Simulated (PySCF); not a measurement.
Computed IR spectrum (relative IR intensity) of a molecule C3H5NOSi. Coordinates come from a B3LYP-D3(BJ)/def2-SVP optimisation. One conformer was computed; it need not be the lowest. All values below come from B3LYP-D3(BJ)/def2-SVP run with PySCF 2.14.0. Frequencies are harmonic and unscaled.

Lines under 2 % of the strongest are left out, and lines within 2 cm⁻¹ are merged.

ν (cm⁻¹): 32 (w), 98 (w), 407 (w), 431 (w), 480 (w), 596 (m), 725 (w), 834 (w), 845 (vs), 910 (w), 940 (m), 1192 (m), 1383 (m), 1402 (w), 1780 (s), 2234 (m), 2242 (s), 2374 (m), 2822 (vs) (against the strongest line: vs over 80 %, s over 45 %, m over 15 %, w over 4 %, vw less)

Which structure fits?
A. N#CC[SiH2]C=O
B. O=C[C@H]1N=C[SiH2]1
C. C=C[SiH2]OC#N
D. O[Si@H]1C=CN=C1

A, N#CC[SiH2]C=O
